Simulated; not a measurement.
```yaml
crystal:
  periodic: [false, false, false]
  atoms:
    - {symbol: C, position_ang: [7.064132, 0.741743, 0.575295]}
    - {symbol: C, position_ang: [5.685705, 0.731165, 1.225160]}
    - {symbol: C, position_ang: [4.706508, -0.199353, 0.514934]}
    - {symbol: C, position_ang: [3.335953, -0.197585, 1.156520]}
    - {symbol: O, position_ang: [2.509659, -1.096594, 0.421288]}
    - {symbol: C, position_ang: [1.187398, -1.102685, 0.640895]}
    - {symbol: C, position_ang: [0.576256, -0.475424, 1.720783]}
    - {symbol: C, position_ang: [-0.825846, -0.478908, 1.822892]}
    - {symbol: C, position_ang: [-1.608719, -1.113698, 0.876174]}
    - {symbol: S, position_ang: [-3.388498, -1.022672, 0.962525]}
    - {symbol: C, position_ang: [-3.833316, 0.735765, 1.326896]}
    - {symbol: C, position_ang: [-4.605476, 0.707263, 2.637755]}
    - {symbol: C, position_ang: [-3.949617, -0.329680, 3.551115]}
    - {symbol: C, position_ang: [-3.749758, -1.583310, 2.703172]}
    - {symbol: C, position_ang: [-1.023071, -1.812719, -0.227826]}
    - {symbol: C, position_ang: [-1.768240, -2.485648, -1.229626]}
    - {symbol: C, position_ang: [-1.132669, -3.109349, -2.283791]}
    - {symbol: C, position_ang: [0.275034, -3.086515, -2.393408]}
    - {symbol: C, position_ang: [1.031794, -2.440415, -1.437382]}
    - {symbol: C, position_ang: [0.406225, -1.800548, -0.338129]}
    - {symbol: H, position_ang: [7.514062, -0.264462, 0.579702]}
    - {symbol: H, position_ang: [7.005413, 1.072470, -0.474156]}
    - {symbol: H, position_ang: [7.753663, 1.419172, 1.101548]}
    - {symbol: H, position_ang: [5.272835, 1.756729, 1.236664]}
    - {symbol: H, position_ang: [5.776347, 0.429717, 2.285130]}
    - {symbol: H, position_ang: [5.095695, -1.233047, 0.510530]}
    - {symbol: H, position_ang: [4.592151, 0.099287, -0.541744]}
    - {symbol: H, position_ang: [2.886667, 0.813079, 1.126899]}
    - {symbol: H, position_ang: [3.390268, -0.518055, 2.215034]}
    - {symbol: H, position_ang: [1.162102, 0.051827, 2.474019]}
    - {symbol: H, position_ang: [-1.283620, 0.063623, 2.653205]}
    - {symbol: H, position_ang: [-4.390005, 1.103036, 0.448224]}
    - {symbol: H, position_ang: [-2.878308, 1.279211, 1.373202]}
    - {symbol: H, position_ang: [-5.656995, 0.431076, 2.447400]}
    - {symbol: H, position_ang: [-4.614126, 1.714018, 3.085005]}
    - {symbol: H, position_ang: [-2.980746, 0.043782, 3.921783]}
    - {symbol: H, position_ang: [-4.565900, -0.555454, 4.436229]}
    - {symbol: H, position_ang: [-4.678098, -2.170455, 2.619843]}
    - {symbol: H, position_ang: [-2.936515, -2.249607, 3.023033]}
    - {symbol: H, position_ang: [-2.857939, -2.466828, -1.189362]}
    - {symbol: H, position_ang: [-1.729972, -3.604277, -3.054241]}
    - {symbol: H, position_ang: [0.763259, -3.570129, -3.243894]}
    - {symbol: H, position_ang: [2.119598, -2.399073, -1.511781]}
    - {symbol: O, position_ang: [-2.931221, 0.110355, -1.283643]}
    - {symbol: S, position_ang: [-3.404368, 1.296922, -2.068129]}
    - {symbol: O, position_ang: [-3.301943, 1.153435, -3.521852]}
    - {symbol: O, position_ang: [-4.632912, 1.907464, -1.516462]}
    - {symbol: C, position_ang: [-2.089178, 2.570391, -1.653407]}
    - {symbol: F, position_ang: [-2.169673, 3.596833, -2.514558]}
    - {symbol: F, position_ang: [-2.330836, 3.048900, -0.400586]}
    - {symbol: C, position_ang: [-0.619562, 2.082152, -1.616162]}
    - {symbol: F, position_ang: [-0.441386, 1.316661, -0.520602]}
    - {symbol: F, position_ang: [0.164663, 3.185893, -1.476898]}
    - {symbol: C, position_ang: [-0.091038, 1.308724, -2.847415]}
    - {symbol: F, position_ang: [-0.586059, 0.063973, -2.854906]}
    - {symbol: F, position_ang: [-0.446543, 1.952577, -3.970957]}
    - {symbol: C, position_ang: [1.459006, 1.183097, -2.867820]}
    - {symbol: F, position_ang: [1.806193, 0.255994, -3.760136]}
    - {symbol: F, position_ang: [2.032672, 2.333515, -3.205336]}
    - {symbol: F, position_ang: [1.928922, 0.806621, -1.668656]}
basis:
  gaussian: {orbitals: 6-31G}
hamiltonian: {xc: {name: HF}}
correlation: {active_space: {window: {electrons: 6, orbitals: 2}}}
scf: {omitted_lower_state_checks: [starts]}
```

```sh
$ dft run in.yaml --threads 2 --pin off --events-out ev --progress --plain --max-ram 20480MiB --backend cuda --devices 0, --max-vram 18GiB
```

Output, abridged:

```
Functional definition: HF
4792 factors; integrals over basis functions are off by at most 2.1e-4 eV
mean field evaluation 1: about -77109.3733 eV, gradient 1.0e2 eV
mean field evaluation 2: about -77109.4179 eV, gradient 1.0e2 eV
mean field evaluation 4: about -77135.5085 eV, gradient 1.0e1 eV
mean field evaluation 8: about -77135.8613 eV, gradient 4.4e-1 eV
mean field -77135.86242846 eV, -2834.6906596803 hartree, gradient 2.6e-6 eV, S^2 0.000000; 0 other end points of the search recorded, 0 dependent functions left out
reference -77135.86242846 eV, -2834.6906596803 hartree; 150, 150 occupied and 237, 237 virtual orbitals, 4792 factors
Error: 6 electrons in 2 orbitals form no window around the highest filled level of the reference
```

Q: Something in this input is off. What?

A: The active space doesn't fit the electrons. The run stopped with an error.

Timing: the calculation behind this (60 atoms in its input) lasted 7 s of wall time on one NVIDIA H100 GPU, with 2 threads of AMD EPYC 7R13. The host and GPU were shared, and the program was a development build.
